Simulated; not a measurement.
Reactions of `C[SiH2][SiH2]C`.

Isolated molecules relaxed with PBE0-D4/def2-TZVP; ΔE leaves out vibrations. CCSD(T)/CBS adds triple-zeta CCSD(T) − MP2 to the extrapolated MP2 energy (def2 sets, frozen cores). This one scheme is used for every species. Functionals use def2-TZVPP. Open shells (•) are unrestricted, without spin–orbit coupling. Elements past krypton have def2 core potentials. For Te outer-core shells are correlated without core-valence functions, which leaves a few kJ/mol of doubt a bond. One conformer a species, not always the lowest.

| reaction | ωB97X-V (kJ/mol) |
| --- | --- |
| `C[SiH2][SiH2]C` + `N[PH][AlH2]` → `C[SiH2]N[PH][AlH2]` + `C[SiH3]` | -59 |
| `C[SiH2][SiH2]C` → `[CH3]`• + `C[SiH2][SiH2]`• | 380 |
| `C[SiH2][SiH2]C` + H₂Te → `C[SiH2][TeH]` + `C[SiH3]` | -62 |
| `C[SiH2][SiH2]C` + `O[SiH2]C[TeH]` → `C[SiH2][SiH2][TeH]` + `CC[SiH2]O` | -47 |
| `C[SiH2][SiH2]C` + HCl → `C[SiH2][SiH2]Cl` + CH₄ | -104 |
| `C[SiH2][SiH2]C` + `[BH2][AlH][OH]` → `[BH2][AlH][O][SiH2]C` + `C[SiH3]` | -116 |
| `C[SiH2][SiH2]C` + `F[SiH2][SiH](F)S` → `C[SiH2][SiH2][SiH2]F` + `C[SiH](F)S` | -30 |
| `C[SiH2][SiH2]C` + `F[C](F)F`• → `C[SiH][SiH2]C`• + trifluoromethane | -72 |
| `C[SiH2][SiH2]C` + NH₃ → `C[SiH2][SiH2]N` + CH₄ | -46 |
| `C[SiH2][SiH2]C` + `BS` → `BS[SiH2][SiH2]C` + CH₄ | -60 |

(1) Give the CCSD(T)/CBS values in the same order. (Best estimate.)

Largest T1 diagnostic: 0.015, for `BS`.

## Answers

(1) Computed: -62, 374, -69, -43, -103, -118, -31, -83, -45, -64 kJ/mol.

Wall-clock times of runs on species here (2 to 14 atoms): PBE0-D4/def2-TZVPP single point (26 runs), 0.2 to 8.5 s each on 2 to 4 threads, plus one NVIDIA H100 GPU for 2 of the runs; PBE0-D4/def2-TZVP vibrational analysis (21 runs), 1.5 s to 7.8 min each on 2 to 4 threads, plus one NVIDIA H100 GPU for one of the runs. They ran on various AMD EPYC, Arm Neoverse and Intel Xeon processors (where recorded). Some hosts and some GPUs were shared, so the times are rough. The program was a development build.
